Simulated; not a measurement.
The numbers below are computed, except where a source is named.
Species: Co3+. Configuration: [Ar] 3d6. Code: a radial shooting solver on a logarithmic mesh with Libxc functionals. Model: scalar-relativistic Kohn-Sham, SCAN, spin-unpolarised, spherical densities, finite nucleus; meta-GGA in the generalised Kohn-Sham scheme; Fermi nuclear charge, rms radius 3.7875 fm.

Unscreened Slater integrals over Kohn-Sham orbitals (hartree).

integral     value
F0(3d,3d)  0.98357
F2(3d,3d)  0.45926
F4(3d,3d)  0.28654
F0(3d,3p)   1.0451
F2(3d,3p)  0.49755
G1(3d,3p)  0.61517
G3(3d,3p)  0.37443
F0(3d,3s)   1.0669
G2(3d,3s)  0.46887
F0(3d,2p)   1.3647
F2(3d,2p)  0.26289
G1(3d,2p)  0.19504
G3(3d,2p)  0.11069
F0(3p,3p)   1.1224
F2(3p,3p)  0.56334
F0(3p,3s)   1.1468
G1(3p,3s)  0.76145
F0(3p,2p)   1.5237
F2(3p,2p)  0.30287
G0(3p,2p)  0.11739
G2(3p,2p)  0.12307
F0(3s,3s)   1.1734
F0(3s,2p)   1.5603
G1(3s,2p)  0.12743
F0(2p,2p)   4.0629
F2(2p,2p)   1.9146

Derived for the open shells (J is the average intra-shell exchange parameter used in DFT+U). 3d: Racah B = F2/49 - 5 F4/441 = 0.006124 hartree, C = 35 F4/441 = 0.02274 hartree, C/B = 3.71, F4/F2 = 0.624, J = (F2 + F4)/14 = 0.05327 hartree.

Time and hardware: the calculation behind this needed 0.11 s of wall time on one thread (processor not recorded).
